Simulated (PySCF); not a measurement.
How methods differ on the ionisation energy of Rf⁷⁰⁺

Rf⁷⁰⁺ [Ar] 3d10 4s2 4p4 (3P) → Rf⁷¹⁺ [Ar] 3d10 4s2 4p3 (4S), as a difference of total energies. Calculation: PySCF 2.14, in an uncontracted even-tempered set (17 s from 12 bohr⁻², ratio 2.5; 14 p from 16 bohr⁻², ratio 2.5; 7 d from 28 bohr⁻², ratio 2.5; 4 f from 76 bohr⁻², ratio 2.7; 4 g from 110 bohr⁻², ratio 2.7); the spin-free X2C one-electron Hamiltonian (Gaussian nucleus). Correlated levels: outer shells: [Ne] frozen; virtual orbitals above 40 to 60 times the deepest correlated orbital energy dropped. The calculations carry no spin-orbit coupling.

```tsv
method	ionisation energy (eV)
UHF	5460.5
LDA	5464.9
PBE	5464.3
PBE0	5463.8
r2SCAN	5463.2
M06-2X	5462.1
B97-3	5463.8
MP2 (outer shells)	5462.2
SCS-MP2 (outer shells)	5462.2
```

Spin-orbit coupling is strong in these open shells (close to jj coupling). The scalar numbers leave it out and a first-order estimate fails, so it can dominate the gap to the real levels.

Breit and QED terms and the two-electron picture change are absent.

For comparison: 5300 ± 60 eV (theoretical estimate listed by NIST; NIST Atomic Spectra Database, ionization energies).
